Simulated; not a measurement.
`BN=CC` + NH₃ → `BN` + `CC=N` at 400 K and 1 bar (ligand exchange at a B–N bond).

Calculated with an electronic-structure code (gas phase, PBE0-D4/def2-TZVP geometries, no zero-point term in ΔE). CBS: MP2 limit from def2 TZ/QZ plus the TZ coupled-cluster correction, frozen cores. This one scheme is used for every species. One conformer a species, not always the lowest.

| species | CCSD(T)/CBS energy (Eh) | H − E (kJ/mol) | S (J/(mol·K)) |
| --- | --- | --- | --- |
| `BN=CC` | -159.20986 | 235.3 | 322.8 |
| NH₃ | -56.50880 | 104.2 | 203.1 |
| `BN` | -81.93499 | 142.5 | 243.5 |
| `CC=N` | -133.79309 | 199.7 | 281.6 |

H − E and S are ideal-gas, rigid-rotor, harmonic terms from PBE0-D4/def2-TZVP, for one conformer and one mirror image of each species. 1 Eh = 2625.50 kJ/mol, R = 8.31446 J/(mol·K).

Question: By hand: ΔE, ΔH, ΔS and ΔG.

Answer: ΔE = (-81.93499) + (-133.79309) − (-159.20986) − (-56.50880) = -0.00942 Eh = -24.7 kJ/mol. Δ(H − E) = 142.5 + 199.7 − 235.3 − 104.2 = 2.7, so ΔH = -22.0 kJ/mol. ΔS = 243.5 + 281.6 − 322.8 − 203.1 = -0.8 J/(mol·K). ΔG = -22.0 − 400 × (-0.8)/1000 = -21.7 kJ/mol.

Question: By hand: the equilibrium constant, and the temperature at which ΔG would vanish if ΔH and ΔS stayed fixed.

Answer: log₁₀ K = −ΔG/(RT ln 10) = 2.8. ΔG = 0 at ΔH/ΔS = 27500 K, far beyond where these terms or the molecules hold.

The number of gas molecules stays the same, so ΔS is small and ΔH decides. A doubt of 5 kJ/mol in ΔE shifts log₁₀ K by 0.7 here. Other conformers and mirror images would add mixing entropy, several J/(mol·K) or more a flexible species. These are equilibria of isolated gas molecules and say nothing of rates. Largest T1 diagnostic: 0.015 (customary marks: 0.02 for closed shells, 0.045 for open ones).

Wall-clock times of runs on species here (4 to 10 atoms): PBE0-D4/def2-TZVP relaxation (4 runs), 2.4 to 25 s each; PBE0-D4/def2-TZVP vibrational analysis (4 runs), 7.5 s to 1.7 min each. They ran on 2 threads of AMD EPYC 7R13 or Arm Neoverse V2 (where recorded). Some hosts were shared, so the times are rough. The program was a development build.
